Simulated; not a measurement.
Reactions of C₃H₆GeO (`CO[C]1=[CH][GeH2]1`).

Isolated molecules relaxed with PBE0-D4/def2-TZVP; ΔE leaves out vibrations. CCSD(T)/CBS adds triple-zeta CCSD(T) − MP2 to the extrapolated MP2 energy (def2 sets, frozen cores). This one scheme is used for every species, atoms too. Functionals use def2-TZVPP. Open shells (•) are unrestricted, without spin–orbit coupling. Spin–orbit coupling would lower the free atoms: a little for C, O; clearly for Ge. For Ge outer-core shells are correlated without core-valence functions, so the limit isn't a true one: a few kJ/mol of doubt a bond, and 10 to 20 or more in all where bonds break to atoms. Scalar relativity is left out up to krypton. Each species was taken in one conformer, which may not be the lowest.

```csv
reaction,CCSD(T)/CBS(def2) (kJ/mol)
`CO[C]1=[CH][GeH2]1` → `C#C[O][GeH2][CH3]`,-118
`CO[C]1=[CH][GeH2]1` → `C=[C]([GeH3])C=O`,-167
`CO[C]1=[CH][GeH2]1` + H₂ → `[CH]1=[CH][GeH2]1` + CH₃OH,?
`CO[C]1=[CH][GeH2]1` → 3 C• + Ge• + 6 H• + O•,?
`CO[C]1=[CH][GeH2]1` → `C#C[CH](O)[GeH3]`,-37
`CO[C]1=[CH][GeH2]1` + HCl → `Cl[C]1=[CH][GeH2]1` + CH₃OH,8
```

**Question.** Fill in the missing values. (An estimate is asked.)

**Answer.** The calculation gave: `CO[C]1=[CH][GeH2]1` + H₂ → `[CH]1=[CH][GeH2]1` + CH₃OH: -62.4 kJ/mol; `CO[C]1=[CH][GeH2]1` → 3 C• + Ge• + 6 H• + O•: +4051.4 kJ/mol.

Largest T1 diagnostic: 0.014, for `C=[C]([GeH3])C=O`.

Wall times of runs on species here (2 to 11 atoms): PBE0-D4/def2-TZVPP single point (9 runs), 0.05 to 4 s each; CCSD(T)/def2-TZVPP single point (9 runs), 0.1 s to 4.5 min each. They ran on 2 to 4 threads of various Arm Neoverse and Intel Xeon processors (where recorded). Some hosts were shared, and the program was a development build.
